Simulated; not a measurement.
The gradient vanishes at this geometry of H3Si2 (point group Cs).

```xyz
5

Si    -1.1284    -0.9304     0.0000
Si     0.7363     0.1406     0.0000
H     -2.4664    -0.2489     0.0000
H      2.0297    -0.5916     0.0000
H      0.8287     1.6304     0.0000
```
Charge 0, spin multiplicity 2.

Problem. Is this stationary point a minimum or a saddle point for PBE-D3(BJ)/def2-TZVP, unrestricted? Give the evidence from the Hessian.

Solution. First-order saddle, 678i cm⁻¹. Modes (cm⁻¹): 678i, 361, 458, 559, 603, 858, 2122, 2164, 2221. The lowest imaginary mode moves mainly H5, H3. Stepping along it and relaxing lowers the energy by 7.36 kcal/mol: the bonds are kept (that point against this one: Si–Si 2.28 against 2.15 Å; sorted bond angles differing by up to 31°; H–Si–Si–H torsions 33/170° against 0/180°, perhaps another electronic state), and the point group is then C1 (minimum). The finite-difference Hessian keeps the D3 coordination weights fixed. At the final point <S²> = 0.77.
